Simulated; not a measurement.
## Match the barriers

Saddle point of C7H17B, closed shell (C₃H₉B ([CH3][B]([CH3])[CH3]) + C₄H₈ (C=C(C)C) → C₇H₁₇B ([CH3][B]([CH3])[CH2][C]([CH3])([CH3])[CH3]); bonds formed: B1–C5, C2–C6; bonds broken: B1–C2), PBE0-D4/def2-TZVP structure:

```tsv
atom	x (Å)	y (Å)	z (Å)
B1	0.2217	-0.5336	-0.7905
C2	1.3130	0.0432	0.6181
C3	0.8105	0.2166	-2.0781
C4	0.4649	-2.1122	-0.6584
C5	-1.3364	-0.1342	-0.4964
C6	-0.6765	0.5129	0.6121
C7	-0.6003	2.0123	0.5462
C8	-0.9418	-0.0430	1.9810
H9	2.1456	-0.1186	-0.0685
H10	1.4828	1.0264	1.0516
H11	1.3576	-0.7147	1.3954
H12	0.2630	-0.0993	-2.9725
H13	1.8673	-0.0261	-2.2426
H14	0.7408	1.3089	-2.0402
H15	0.0697	-2.5450	0.2670
H16	1.5281	-2.3733	-0.7098
H17	-0.0389	-2.6245	-1.4852
H18	-1.9701	-0.9792	-0.2463
H19	-1.7625	0.5276	-1.2438
H20	-0.2259	2.3524	-0.4188
H21	-1.6179	2.3981	0.6619
H22	0.0177	2.4376	1.3391
H23	-1.9558	0.2594	2.2626
H24	-0.2493	0.3409	2.7322
H25	-0.9076	-1.1327	1.9839
```

Basis: def2-TZVPP, with def2-QZVPP for the basis limit; cores frozen in the correlated methods. B3LYP uses VWN-RPA correlation. Extrapolation: Hartree–Fock as exp(−7.88 √X), correlation as X^−2.97. Four methods, as single points on the PBE0-D4 structures, gave these electronic barriers from the start structure: 49.7, 139.6, 151.6, 216.0 kJ/mol.

Task: The methods were, in alphabetical order, B3LYP-D4, BHLYP-D4, HF, SPW92. Which gave which? (A judgement: the text doesn't fix the answer.)

Result: The calculation gives: SPW92 49.7; B3LYP-D4 139.6; BHLYP-D4 151.6; HF 216.0 kJ/mol. For comparison, CCSD(T) at an estimated basis limit (MP2 extrapolated from triple and quadruple zeta, plus CCSD(T) − MP2 in triple zeta) gives 116.6 kJ/mol.

T1 diagnostic: at most 0.012.

Labels in which every atom is bracketed show which atoms are joined, not bond orders.

For scale, one of the runs: CCSD(T)/def2-TZVPP, 486 basis functions, launched by `dft run in.yaml --threads 4 --pin off --events-out ev --progress --plain --max-ram 66560MiB --backend cuda --devices 0, --max-vram 37GiB`. Time: 53 s of wall clock on 4 CPU threads of an AMD EPYC 7R13 and a share of one NVIDIA H100; the host was shared. Peak host memory: 1.3 GiB.
